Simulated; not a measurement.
All-electron atom: Pr in [Xe] 4f3 6s2. Method: scalar-relativistic Kohn-Sham, r2SCAN, spin-polarised, spherical densities, finite nucleus; open shells are filled with parallel spins first (spin-orbit coupling, left out, can overturn this in heavy ions); meta-GGA in the generalised Kohn-Sham scheme; Fermi nuclear charge, rms radius 4.8919 fm; computed with a radial shooting solver on a logarithmic mesh with Libxc functionals.

Unscreened Slater integrals over Kohn-Sham orbitals (hartree). They are taken over the spin-up orbitals.

| integral | value |
|---|---|
| F0(4f,4f) | 0.82111 |
| F2(4f,4f) | 0.37088 |
| F4(4f,4f) | 0.22920 |
| F6(4f,4f) | 0.16395 |
| F0(4f,6s) | 0.25734 |
| G3(4f,6s) | 0.011649 |
| F0(4f,5p) | 0.59001 |
| F2(4f,5p) | 0.22320 |
| G2(4f,5p) | 0.13826 |
| G4(4f,5p) | 0.10211 |
| F0(4f,5s) | 0.65741 |
| G3(4f,5s) | 0.14888 |
| F0(6s,6s) | 0.19990 |
| F0(6s,5p) | 0.25011 |
| G1(6s,5p) | 0.016207 |
| F0(6s,5s) | 0.25327 |
| G0(6s,5s) | 0.0087082 |
| F0(5p,5p) | 0.51363 |
| F2(5p,5p) | 0.27651 |
| F0(5p,5s) | 0.54977 |
| G1(5p,5s) | 0.36768 |
| F0(5s,5s) | 0.59691 |

Derived for the open shells (J is the average intra-shell exchange parameter used in DFT+U). 4f: F4/F2 = 0.618, F6/F2 = 0.442, J = (286 F2 + 195 F4 + 250 F6)/6435 = 0.02980 hartree.

The calculation behind this needed 1.7 s (wall time) on one thread (processor not recorded).
